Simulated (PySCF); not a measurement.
# Correlation energy of Mt⁹¹⁺ (meitnerium, charge +91)

[Ar], closed-shell 1S. Computed with PySCF 2.14 in an even-tempered Gaussian basis (16 s from 38 bohr⁻², ratio 2.5; 13 p from 49 bohr⁻², ratio 2.5; 4 d from 190 bohr⁻², ratio 2.7; 4 f from 290 bohr⁻², ratio 2.7), with the spin-free X2C one-electron Hamiltonian (Gaussian nucleus). Frozen: 1s2; 16 electrons correlated; the 18 highest virtual orbitals of each spin left out.

```json
{"level": "CCSD", "correlation energy (mhartree)": "-824.30"}
{"level": "(T)", "correlation energy (mhartree)": "-0.32"}
{"level": "CCSD(T)", "correlation energy (mhartree)": "-824.62"}
```

Diagnostics: T1 = 6.4e-05, D1 = 0.0001, largest double amplitude 0.007.

Question: Is a single reference adequate?

Answer: Yes, within this model without spin-orbit coupling: T1 lies below 0.03 and no double amplitude reaches 0.07.

At this charge the one-electron X2C treatment keeps the bare 1/r₁₂, with no two-electron picture change or Breit term. The effect here is smaller than on the frozen 1s shell; and a scalar Hamiltonian misses the large spin-orbit splitting of the p shells, which matters for ns² → np² pairs.
